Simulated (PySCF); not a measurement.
# Structure from NMR data

An unknown has the formula C6H10ClFSi. Its calculated NMR data are:

1H NMR (300 MHz, computed): δ 6.38 (m, 1H), 5.29 (m, 1H), 4.23 (m, 1H), 4.18 (m, 1H), 3.54 (m, 1H), 1.79 (m, 1H), 1.66 (m, 1H), 1.17 (m, 1H), 0.87 (m, 1H), 0.82 (m, 1H).

13C{1H} NMR (computed): δ 151.8 (C), 125.1 (CH), 96.7 (CH), 29.2 (CH2), 24.2 (CH2), 11.0 (CH2).

[PySCF 2.14: shielding tensors at PBE0/pcSseg-1 (GIAO); GFN2-xTB geometry; no relativistic terms; isolated molecule; one computed conformer]

Chemical shifts δ = σref − σ; 1H (σ = 31.72 ppm), 13C (σ = 186.93 ppm) against TMS, all at this level.

Question: Which candidate is it?
A. C=C(F)C/C(Cl)=C\C[SiH3]
B. F[C@@H]1[C@@H]([C@@H]([SiH3])Cl)C12CC2
C. CC1=C[SiH2][C@@H](F)[C@H](Cl)C1
D. F[C@@H]1C[SiH2]CC/C1=C/Cl
E. C=C[C@]1(F)C[Si@@H](CCl)C1
F. F[C@@H]1C[SiH2]CC/C1=C\Cl

Answer: F. 

- Rings plus π bonds: 2 (1 ring in the answer).
- 6 carbon signals for 6 carbons: no two carbons are equivalent.
- Carbon types of the structure: 1 × C, 2 × CH, 3 × CH2, leaving 2 H on heteroatoms.
- δC 151.8: fully substituted alkene carbon; the olefinic region.
- δC 125.1: alkene CH; the olefinic region.
- δC 96.7: allylic sp3 CH bonded to F; pulled downfield by the heteroatom.
- δC 29.2: allylic sp3 CH2; a saturated carbon with 2 carbon neighbours and no heteroatom attached.
- δH 6.38: hydrogen on an alkene CH; attached to an sp2 carbon and in the plane of the double bond.

The others: F[C@@H]1C[SiH2]CC/C1=C/Cl has carbons computed at 154.3, 123.3, 90.4, 30.6, 20.1, 14.3; C=C[C@]1(F)C[Si@@H](CCl)C1 would give 5 carbon signals, not 6; F[C@@H]1[C@@H]([C@@H]([SiH3])Cl)C12CC2 would give 8 signals for carbon-bound and other non-exchanging H, not 10; C=C(F)C/C(Cl)=C\C[SiH3] would give 6 signals for carbon-bound and other non-exchanging H, not 10; CC1=C[SiH2][C@@H](F)[C@H](Cl)C1 would give 8 signals for carbon-bound and other non-exchanging H, not 10.

Carbons that carry Cl, above all several Cl atoms, come out too deshielded, partly because spin–orbit coupling is missing. Splittings by 19F in the carbon and heteronuclear signals aren't shown, as no couplings were computed. Shifts are as computed. Against solution values, carbons near 30 ppm lie about +3 ppm off and those near 130 ppm about +5 ppm; carbons on Cl a further +6 ppm. Of 1309 compounds with measured shifts, 239 miss one by over three times the rms of a fit or turn the order of signals round; such compounds aren't used in these exercises. Multiplicities follow the n + 1 count of equivalent neighbours, as no J values were calculated; m marks all less simple cases, F and P coupling included.

Cost: 6 timed runs behind this (PBE0/pcSseg-1 NMR shielding; inputs of 19 atoms) took 57 s to 1.7 min of wall time each (median 85 s), on one thread of Arm Neoverse N1 or Arm Neoverse V1. The hosts were shared, so the times are rough.
